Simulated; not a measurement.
H$_{7}$Si$_{3}$, charge +1, singlet, at a GFN2-xTB geometry (a state made from the parent by changing its charge); PBE/def2-SVP.

Here is a job for the program.
Input:
```yaml
crystal:
  periodic: [false, false, false]
  atoms:
    - {symbol: Si, position_ang: [2.24286920, 0.31640815, 0.20223924]}
    - {symbol: Si, position_ang: [0.02654797, -0.32547507, -0.38418334]}
    - {symbol: Si, position_ang: [-2.26815250, -0.00640050, 0.16484820]}
    - {symbol: H, position_ang: [2.92330203, -0.88950342, 0.68284454]}
    - {symbol: H, position_ang: [2.11298614, 1.32161725, 1.26122723]}
    - {symbol: H, position_ang: [2.87288070, 0.87449183, -0.99767030]}
    - {symbol: H, position_ang: [0.10370876, -1.27032347, -1.51342196]}
    - {symbol: H, position_ang: [-2.89815422, -1.32641475, 0.26338680]}
    - {symbol: H, position_ang: [-2.84448372, 0.80953320, -0.90758878]}
    - {symbol: H, position_ang: [-2.28794488, 0.69714313, 1.45056519]}
basis:
  gaussian:
    orbitals: def2-SVP
hamiltonian:
  xc: pbe
total_charge: 1
```

### Question
Predict the main parts of the log of this run.

### Answer

```
Functional definition: PBE
994 factors; their error is unknown
mean field evaluation 1: about -23715.6265 eV, gradient 2.0e1 eV
mean field evaluation 2: about -23715.4083 eV, gradient 2.2e1 eV
mean field evaluation 4: about -23717.6669 eV, gradient 1.0e0 eV
mean field evaluation 8: about -23717.5734 eV, gradient 3.2e-2 eV
mean field -23717.57339404 eV, -871.6047458824 hartree, gradient 5.9e-5 eV, S^2 0.000000; 0 other end points of the search recorded, 0 dependent functions left out
reference -23717.57343318 eV, -871.6047473207 hartree; 24, 24 occupied and 65, 65 virtual orbitals, 994 factors
Total energy: -23717.57343318 eV, -871.6047473207 hartree
```
